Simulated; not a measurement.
Reactions of FH₃SiTe, SMILES `F[SiH2][TeH]`.

Program: an electronic-structure code. Geometries: PBE0-D4/def2-TZVP. ΔE: electronic, gas phase. CCSD(T)/CBS is the MP2 limit (def2-TZVPP, def2-QZVPP) plus CCSD(T) − MP2 in def2-TZVPP, frozen cores. This one scheme is used for every species. Functionals use def2-TZVPP. def2 core potentials past Kr. For As, Br, In, Te outer-core shells are correlated without core-valence functions, which leaves a few kJ/mol of doubt a bond. Scalar relativity is left out up to krypton. Each species was taken in one conformer, which may not be the lowest.

```json
{"reaction": "`F[SiH2][TeH]` + `N[AsH2]` → `N[AsH][TeH]` + `F[SiH3]`", "CCSD(T)/CBS(def2) (eV)": "-0.06"}
{"reaction": "`F[SiH2][TeH]` + `[CH3][In]([NH2])[Br]` → `[CH3][In]([NH2])[SiH2][TeH]` + `FBr`", "CCSD(T)/CBS(def2) (eV)": "5.02"}
{"reaction": "`F[SiH2][TeH]` + `BO[Si](O)(O)O` → `O[Si](O)(O)O[SiH2]F` + `B[TeH]`", "CCSD(T)/CBS(def2) (eV)": "-0.21"}
{"reaction": "`F[SiH2][TeH]` + H₂ → H₂Te + `F[SiH3]`", "CCSD(T)/CBS(def2) (eV)": "?"}
{"reaction": "`F[SiH2][TeH]` + `N=C(N)F` → `N=C(N)[TeH]` + `F[SiH2]F`", "CCSD(T)/CBS(def2) (eV)": "-1.07"}
```

Question: Fill in the missing values. (Best estimate.)

Answer: Computed: `F[SiH2][TeH]` + H₂ → H₂Te + `F[SiH3]`: +0.45 eV.

Largest T1 diagnostic: 0.015, for `B[TeH]`.

Wall-clock times of runs on species here: PBE0-D4/def2-TZVP vibrational analysis (14 runs), 0.15 s to 3 min each. They ran on 2 to 4 threads of various AMD EPYC, Arm Neoverse and Intel Xeon processors (where recorded), plus one NVIDIA H100 GPU for one of the runs. Some shared hosts and GPUs; development build.
